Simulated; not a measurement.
Reactions of C2H4BrNO (`N=C(O)CBr`).

Program: an electronic-structure code. Geometries: PBE0-D4/def2-TZVP. ΔE: electronic, gas phase. CCSD(T)/CBS adds triple-zeta CCSD(T) − MP2 to the extrapolated MP2 energy (def2 sets, frozen cores). This one scheme is used for every species, atoms too. DFT in def2-TZVPP. No spin–orbit coupling; open shells (•) take unrestricted orbitals. Spin–orbit coupling would lower the free atoms: a little for C, O; clearly for Br. Bonds to Br are less sure, by a few kJ/mol each and by 10 to 20 or more in all where they break to atoms, as the def2 sets lack core-valence functions. Scalar relativity is left out up to krypton. One conformer a species, not always the lowest.

| reaction | r2SCAN-D4 (kJ/mol) | PBE0-D4 (kJ/mol) | CCSD(T)/CBS(def2) (kJ/mol) |
| --- | --- | --- | --- |
| `N=C(O)CBr` + H₂O → `N=C(O)CO` + HBr | 28 | 31 | 38 |
| `N=C(O)CBr` + CH₄ → `CC(=N)CBr` + H₂O | 33 | 27 | 14 |
| `N=C(O)CBr` + H–F → `N=C(O)F` + `CBr` | 5 | 13 | 30 |
| `N=C(O)CBr` → Br• + 2 C• + 4 H• + N• + O• | 3451 | 3470 | 3443 |
| `N=C(O)CBr` → `[CH2]` (triplet) + `N=C(O)Br` | 445 | 468 | 476 |
| `N=C(O)CBr` + HCl → `ClCBr` + `N=CO` | 53 | 53 | 56 |
| `N=C(O)CBr` + H₂ → `CC(=N)O` + HBr | -83 | -84 | -81 |
| `N=C(O)CBr` + `[NH2][AlH2]` → `N=C(O)[NH][AlH2]` + `CBr` | -19 | -19 | -10 |
| `N=C(O)CBr` + `BC` → `BCCBr` + `N=CO` | 19 | 18 | 16 |

Largest T1 diagnostic: 0.014, for `N=CO`.

Wall-clock times of runs on species here (2 to 11 atoms): PBE0-D4/def2-TZVPP single point (20 runs), 0.05 to 3.2 s each; PBE0-D4/def2-TZVP vibrational analysis (15 runs), 0.15 to 94 s each. They ran on 2 to 4 threads of various AMD EPYC and Arm Neoverse processors (where recorded). Some hosts were shared, and the program was a development build.
